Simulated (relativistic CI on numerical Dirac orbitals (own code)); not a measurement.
# Electric-dipole transitions in Cm82+

These numbers are calculated, not measured: Dirac-Coulomb-Breit CI, separate exchange-only KLI orbitals for each configuration, model QED, unscaled Slater integrals (own radial code, finite nucleus).

Configurations in the expansion (outside the closed core [Ne]): 3s²3p², 3s²3p3d, 3s3p³, 3s²3d², 3p⁴, 3s3p²3d, 3p²3d², 3s3p3d², 3p³3d, 3s²3d4s, 3s²3d4p, 3s²3p4s, 3s3p3d4s, 3s²3p4p, 3p³4s, 3s3p3d4p. Levels of other configurations are missing.

```
λ vac (Å)              Lower               Upper   A (s⁻¹)  E lower (eV)  E upper (eV)
   7.3147   3s²3p3d ³F°2 [6]     3s²3d² ³F2 [46]  2.24e+13       1589.95       3284.95
   7.4435  3s²3p3d ³P°2 [10]     3s²3d² ³P1 [77]  4.73e+13       1888.15       3553.82
   7.4489    3s3p²3d ³D1 [8]   3s3p3d² ³P°1 [72]  3.34e+13       1861.28       3525.75
   7.4543     3s²3p² ³P0 [1]    3s²3p3d ³D°1 [7]  5.64e+13          0.00       1663.26
   7.4580     3s²3p² ³P1 [2]     3s3p³ ¹D°2 [25]  1.57e+13       1284.49       2946.93
   7.4614   3s3p²3d ³D2 [13]  3s3p3d² ³D°1 [101]  5.05e+13       2174.09       3835.76
   7.4700     3s²3p² ³P1 [2]   3s²3p3d ³P°1 [24]  4.79e+13       1284.49       2944.25
   7.4717  3s²3p3d ³P°2 [10]     3s²3d² ³P2 [76]  3.74e+13       1888.15       3547.54
   7.4762    3s3p²3d ³D2 [9]   3s3p3d² ³D°2 [73]  4.87e+13       1872.36       3530.76
   7.4794   3s²3p3d ³D°1 [7]     3s²3d² ³P0 [47]  9.30e+13       1663.26       3320.93
   7.4976     3s3p³ ¹P°1 [5]    3s3p²3d ³D1 [44]  5.40e+13       1580.56       3234.22
   7.4983  3s²3p3d ³F°3 [11]     3s²3d² ¹G4 [75]  3.98e+13       1891.60       3545.10
   7.5123     3s²3p² ¹D2 [3]     3s3p³ ¹D°2 [25]  4.67e+13       1296.52       2946.93
   7.5137   3s3p²3d ³D3 [12]   3s3p3d² ³F°4 [98]  4.10e+13       2153.50       3803.62
   7.5202   3s3p²3d ³G4 [31]  3s3p3d² ³F°4 [155]  3.09e+13       3148.71       4797.38
   7.5229     3s3p³ ³P°2 [4]    3s3p²3d ³D2 [40]  3.45e+13       1548.82       3196.91
   7.5244     3s3p³ ¹P°1 [5]    3s3p²3d ³F2 [43]  1.34e+13       1580.56       3228.31
   7.5319   3s3p²3d ³D2 [13]  3s3p3d² ³G°3 [100]  3.21e+13       2174.09       3820.21
   7.5326  3s²3p3d ³P°2 [10]     3s²3d² ³F3 [74]  1.62e+13       1888.15       3534.13
   7.5392   3s3p²3d ³D2 [13]   3s3p3d² ³F°2 [99]  3.50e+13       2174.09       3818.61
   7.5484  3s²3p3d ³F°3 [11]     3s²3d² ³F3 [74]  3.22e+13       1891.60       3534.13
   7.5523   3s3p²3d ³D3 [12]   3s3p3d² ³P°2 [96]  2.20e+13       2153.50       3795.18
   7.5573   3s3p²3d ³D3 [12]   3s3p3d² ⁵D°3 [95]  3.30e+13       2153.50       3794.09
   7.5676   3s²3p3d ³F°2 [6]    3s3p²3d ³F2 [43]  1.77e+13       1589.95       3228.31
   7.5681     3s3p³ ³P°2 [4]    3s3p²3d ³P1 [37]  2.18e+13       1548.82       3187.06
   7.5970     3s²3p² ¹D2 [3]   3s²3p3d ³F°3 [22]  2.42e+13       1296.52       2928.53
   7.6013     3s3p³ ³P°2 [4]    3s3p²3d ³D3 [36]  2.07e+13       1548.82       3179.93
   7.6452    3s²3p² ³P2 [14]    3s3p³ ¹P°1 [118]  4.22e+13       2592.65       4214.37
   7.6454   3s²3p3d ³D°1 [7]     3s²3d² ³F2 [46]  6.16e+13       1663.26       3284.95
   7.6556   3s3p²3d ³G5 [50]    3p³3d ³G°5 [176]  2.75e+13       3413.57       5033.10
   7.7013  3s²3p3d ³F°4 [32]   3s3p²3d ³F4 [150]  3.44e+13       3163.95       4773.87
   7.7089  3s²3p3d ³F°3 [11]    3s3p²3d ³D2 [69]  2.42e+13       1891.60       3499.93
   7.7239  3s²3p3d ³F°4 [32]   3s3p²3d ³D3 [148]  2.95e+13       3163.95       4769.14
   7.7311    3s3p²3d ³D2 [9]     3p³3d ³F°3 [64]  2.78e+13       1872.36       3476.06
   7.7364   3s²3p3d ³F°2 [6]    3s3p²3d ³D1 [39]  2.87e+13       1589.95       3192.55
   7.7367    3s3p³ ¹D°2 [25]   3s3p²3d ³F2 [133]  5.12e+13       2946.93       4549.49
   7.7392     3s²3p² ¹D2 [3]     3s3p³ ³P°1 [21]  2.95e+13       1296.52       2898.54
   7.7441   3s²3p3d ³F°2 [6]    3s3p²3d ³G3 [38]  2.53e+13       1589.95       3190.97
   7.7591  3s²3p3d ³F°3 [22]   3s3p²3d ³F3 [129]  3.83e+13       2928.53       4526.44
   7.8495    3s3p³ ¹D°2 [25]   3s3p²3d ³F3 [129]  2.53e+13       2946.93       4526.44
   7.8648     3s²3p² ¹D2 [3]     3s3p³ ¹D°2 [19]  9.91e+12       1296.52       2872.96
   7.8804    3s²3d² ³F2 [46]  3s3p3d² ³G°3 [164]  6.40e+13       3284.95       4858.28
   7.8916    3s²3p² ³P2 [14]    3s3p³ ³P°2 [117]  2.47e+13       2592.65       4163.74
   7.8974  3s²3p3d ³P°2 [10]    3s3p²3d ³D3 [60]  1.47e+13       1888.15       3458.10
   20.835     3s²3p² ¹D2 [3]   3s²3p3d ³F°3 [11]  1.02e+12       1296.52       1891.60
```

Terms are leading LS components. Brackets give the number of a level in order of energy, since labels repeat. The list gives strong lines, with weight on those to low levels, without lines whose two gauges differ by over a factor of 2.5, among the lowest 200 of 552 levels, so that lines to higher ones, which can be the strongest, are missing. Levels whose partners in the same complex of configurations lie outside the list can be far off, and so can their lines. Rates are taken at the computed energies, electric ones in the length gauge.

At this charge energies of transitions that change n are usually good to better than 1 %, and those within a shell (Δn = 0) to a few per cent.

Problem. From the table, what is the radiative lifetime of 3s²3d² ³F2?

Solution. The listed rates from this level add up to about 8.40e+13 s⁻¹, 99 % of its decay; with all channels τ = 1.18e-14 s.

LS names give the leading component of a level, which can be under half, so a name can repeat, a term be missing and a line seem to break the LS rules.

Cost: the calculation behind this needed 0.73 s of wall time on one thread (processor not recorded).
